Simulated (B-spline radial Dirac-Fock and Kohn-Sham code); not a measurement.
## Scattering functions of Es⁸⁺

System: Es⁸⁺ in the configuration [Rn] 5f5.

Level of theory: relativistic Hartree-Fock (Dirac-Fock) wave functions, averaged over the configuration; a radial finite-basis atomic code. f₀ is the Fourier transform of the spherical electron density, S the Waller-Hartree incoherent function, and s = sin θ/λ.

| s (Å⁻¹) | f₀ | S |
| --- | --- | --- |
| 0 | 91.000 | 0.000 |
| 0.05 | 90.368 | 0.606 |
| 0.1 | 88.545 | 2.264 |
| 0.15 | 85.729 | 4.592 |
| 0.2 | 82.198 | 7.197 |
| 0.25 | 78.258 | 9.829 |
| 0.3 | 74.184 | 12.395 |
| 0.35 | 70.190 | 14.874 |
| 0.4 | 66.416 | 17.253 |
| 0.45 | 62.929 | 19.505 |
| 0.5 | 59.748 | 21.609 |
| 0.6 | 54.212 | 25.417 |
| 0.7 | 49.550 | 28.883 |
| 0.8 | 45.526 | 32.154 |
| 0.9 | 41.997 | 35.240 |
| 1 | 38.881 | 38.126 |
| 1.1 | 36.115 | 40.810 |
| 1.2 | 33.639 | 43.284 |
| 1.4 | 29.350 | 47.572 |
| 1.6 | 25.713 | 51.065 |
| 1.8 | 22.610 | 54.026 |
| 2 | 20.027 | 56.676 |
| 2.5 | 15.675 | 62.511 |
| 3 | 13.313 | 67.406 |
| 3.5 | 11.640 | 71.276 |
| 4 | 10.092 | 74.212 |
| 5 | 7.421 | 78.293 |
| 6 | 5.777 | 81.097 |

f₀ starts at the number of electrons, 91, and has fallen to half at s ≈ 0.80 Å⁻¹. The sum of ⟨r²⟩ over the electrons is 34.61 bohr².

Values without a named source are computed, but for edge energies of neutral atoms, which are taken from tables.
